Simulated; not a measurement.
Isolated molecules relaxed with PBE0-D4/def2-TZVP; ΔE leaves out vibrations. CCSD(T)/CBS adds triple-zeta CCSD(T) − MP2 to the extrapolated MP2 energy (def2 sets, frozen cores). Double bonds are as drawn, so ΔE can hold a change between cis and trans. Functionals use def2-TZVPP. For Br outer-core shells are correlated without core-valence functions, which leaves a few kJ/mol of doubt a bond. Scalar relativity is left out up to krypton. One conformer a species, not always the lowest.

`[CH3][Al]([OH])[Br]` + `C/N=C\[SiH3]` → `[CH3][Al]([OH])[SiH3]` + `C/N=C\Br`  (formal exchange of groups at the Al–Br bond)

`[CH3][Al]([OH])[Br]`:

Z-matrix (Å, degrees):
```
C
Al 1 1.930
H 1 1.093 2 110.8
H 1 1.092 2 111.3 3 120.8
H 1 1.093 2 110.8 3 -118.4
O 2 1.689 1 120.9 3 -121.0
Br 2 2.266 1 121.3 3 59.0
H 6 0.956 2 123.2 1 -180.0
```

`C/N=C\[SiH3]`:

Z-matrix (Å, degrees):
```
C
N 1 1.436
H 1 1.094 2 108.8
H 1 1.094 2 108.8 3 115.9
H 1 1.100 2 114.9 3 -122.0
C 2 1.266 1 119.6 3 121.9
Si 6 1.905 2 128.5 1 0.0
H 6 1.096 2 115.3 1 180.0
H 7 1.487 6 111.6 2 -60.6
H 7 1.487 6 111.6 2 61.1
H 7 1.485 6 107.0 2 -179.8
```

`[CH3][Al]([OH])[SiH3]`:

Cartesian coordinates in Å:
```
C -0.736 -0.877 -1.675
Al 0.429 -0.333 -0.218
O 2.002 -0.984 -0.200
Si -0.229 1.216 1.578
H -0.229 -1.560 -2.361
H -1.082 -0.012 -2.248
H -1.632 -1.379 -1.296
H 2.643 -0.773 0.477
H -0.665 2.536 1.033
H -1.378 0.682 2.368
H 0.877 1.485 2.542
```

`C/N=C\Br`:

Z-matrix (Å, degrees):
```
C
N 1 1.433
H 1 1.092 2 108.5
H 1 1.094 2 113.4 3 -122.0
H 1 1.092 2 108.5 3 116.0
C 2 1.236 1 125.0 3 122.0
Br 6 1.945 2 126.9 1 -0.0
H 6 1.085 2 123.3 1 180.0
```

| level | ΔE (kJ/mol) |
| --- | --- |
| r2SCAN | 161.4 |
| PBE0 | 157.7 |
| CCSD(T)/def2-TZVPP | 171.4 |
| HF/CBS(def2) | 200.2 |

Question: What does CCSD(T)/CBS give? (An estimate is asked.)

Answer: the program gave: +175.7 kJ/mol. The listed levels differ from it by -14.3, -18.0, -4.3, 24.5 kJ/mol.

Largest T1 diagnostic among the species: 0.013.

From PBE to PBE0 (25 % exact exchange), in def2-TZVPP and without D4, ΔE moves by +16.8 kJ/mol. In def2-TZVPP, CCSD(T) changes the Hartree–Fock value by −28.2 kJ/mol (the triples alone add −5.5 kJ/mol) and MP2 changes it by −22.0 kJ/mol.

CCSD(T)/CBS has its own doubt, a few kJ/mol and more with outer-core shells, so smaller differences from it don't rank the levels.

Wall-clock times of runs on species here (8 to 11 atoms): PBE0-D4/def2-TZVPP single point (4 runs), 2.1 to 3.8 s each on 2 to 4 threads; PBE0-D4/def2-TZVP relaxation (4 runs), 24 to 85 s each on 2 to 4 threads; PBE0-D4/def2-TZVP vibrational analysis (3 runs), 80 s to 3.1 min each on 2 to 4 threads; CCSD(T)/def2-TZVPP single point (4 runs), 7 s to 8.3 min each on 2 to 4 threads, plus one NVIDIA H100 GPU for one of the runs. They ran on various AMD EPYC, Arm Neoverse and Intel Xeon processors. The hosts and some GPUs were shared with other jobs. The program was a development build.
